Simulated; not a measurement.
Results of a calculation; reference values are marked as such.
The lawrencium ion Lr2+, configuration [Rn] 5f14 7s1. Code: a radial shooting solver on a logarithmic mesh with Libxc functionals. Model: Dirac Kohn-Sham, XLYP, spin-unpolarised, spherical densities, finite nucleus; Fermi nuclear charge, rms radius 5.95 fm (estimated from 0.836 A^(1/3) + 0.57 fm). Some entries of the table are withheld. Estimate them.

orbital,occ.,eigenvalue (Ry),<r> (bohr)
1s1/2,2,-11266.39,0.01143
2s1/2,2,-2201.925,0.04704
2p1/2,2,-2136.018,0.03732
2p3/2,4,-1633.859,0.04918
3s1/2,2,-575.8494,0.1234
3p1/2,2,-544.6694,0.1149
3p3/2,4,-425.6097,0.1361
3d3/2,4,-376.6216,(1)
3d5/2,6,-354.3068,(2)
4s1/2,2,-156.7282,0.2656
4p1/2,2,-141.9861,0.2620
4p3/2,4,-109.2412,0.3018
4d3/2,4,-86.05111,(3)
4d5/2,6,-80.34628,(4)
4f5/2,6,-49.78761,0.2873
4f7/2,8,-48.17520,0.2926
5s1/2,2,-37.54187,0.5360
5p1/2,2,-31.31300,(5)
5p3/2,4,-22.60748,(6)
5d3/2,4,-13.50805,0.6867
5d5/2,6,-12.23434,0.7147
6s1/2,2,-6.35103,1.176
6p1/2,2,(7),1.300
6p3/2,4,(8),1.576
5f5/2,6,-2.14532,0.9735
5f7/2,8,-1.94977,1.007
7s1/2,1,(9),(10)

Answer. 
(1) 3d3/2 <r> (bohr): 0.1165
(2) 3d5/2 <r> (bohr): 0.1225
(3) 4d3/2 <r> (bohr): 0.2947
(4) 4d5/2 <r> (bohr): 0.3059
(5) 5p1/2 <r> (bohr): 0.5499
(6) 5p3/2 <r> (bohr): 0.6329
(7) 6p1/2 eigenvalue (Ry): -4.44815
(8) 6p3/2 eigenvalue (Ry): -3.08530
(9) 7s1/2 eigenvalue (Ry): -1.34999
(10) 7s1/2 <r> (bohr): 3.002

The run behind this took 0.27 s of wall time on one thread of Arm Neoverse N1. The host was shared, so the time is rough.
